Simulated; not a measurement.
Rf2+, configuration [Rn] 5f14 7s2. Method: scalar-relativistic Kohn-Sham, PBE, spin-polarised, spherical densities, finite nucleus; Fermi nuclear charge, rms radius 5.95 fm (estimated from 0.836 A^(1/3) + 0.57 fm); computed with a radial shooting solver on a logarithmic mesh with Libxc functionals.

Normalised radial functions P(r) = r R(r), r in bohr:

```
   r/bohr * 5f, o 7s (the largest magnitude, 1.08, reaches the edge; | marks zero, & curves that meet)
 0.002293                             *o
 0.003133                             *o
  0.00428                             *o
 0.005847                             *o
 0.007988                             *o
  0.01091                             &
  0.01491                            o*
  0.02037                           o *
  0.02783                           o *
  0.03801                           o |*
  0.05193                             o *
  0.07095                             | o *
  0.09693                             |  o   *
   0.1324                             o           *
   0.1809                         o   |              *
   0.2471                          o  |           *
   0.3376                             |* o
   0.4613              *              |    o
   0.6302  *                        o |
   0.8609  *                 o        |
    1.176         *              o    |
    1.607                  *          |      o
    2.195                        *    |               o
    2.999                            *|               o
    4.097                             *        o
    5.597                             *  o
    7.646                             &
```

5f: eigenvalue -36.317 eV, 1 radial node at r = 0.344 bohr, <r> = 0.936 bohr, 90 % of the charge inside 1.47 bohr. 7s: eigenvalue -20.304 eV, 6 radial nodes at r = 0.0121, 0.0514, 0.133, 0.288, 0.596, 1.35 bohr, <r> = 2.83 bohr, 90 % of the charge inside 4.04 bohr.

Timing: the calculation behind this took 0.37 s of wall time on one thread (processor not recorded).
